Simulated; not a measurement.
Exchange energies: the exact (Fock) value of the Kohn-Sham orbitals and density-functional approximations, as 100 (|E| - |E exact|)/|E exact|, negative where the magnitude is too small. Species: Tc+ [Kr] 4d5 5s1; Be2+ [He]; N [He] 2s2 2p3; Mg [Ne] 3s2. Calculated with a radial shooting solver on a logarithmic mesh with Libxc functionals: non-relativistic Kohn-Sham, PBE, spin-polarised, spherical densities, point nucleus. Every spin shell is full or empty, so the densities are truly spherical. Functionals are evaluated on that one density, not self-consistently.

functional            Tc+      Be2+         N        Mg
exact (hartree)  -124.213  -2.26464  -6.57138  -15.9554
LDA                 -5.16    -14.00    -10.54     -8.53
B88                 +0.05     -0.40     +0.03     +0.16
PBEsol              -2.38     -5.95     -4.36     -3.58
revPBE              -0.26     -0.12     +0.22     +0.13
RPBE                -0.20     +0.12     +0.47     +0.31
PW86                -0.09     +0.24     +0.81     +0.83
WC                  -0.90     -3.61     -2.25     -1.60
B86b                +0.03     -0.62     +0.13     +0.30
APBE                +0.36     0.00     +0.76     +0.86

Timing: 4 timed runs behind this took 0.11 to 0.31 s of wall time each, on one thread (processor not recorded).
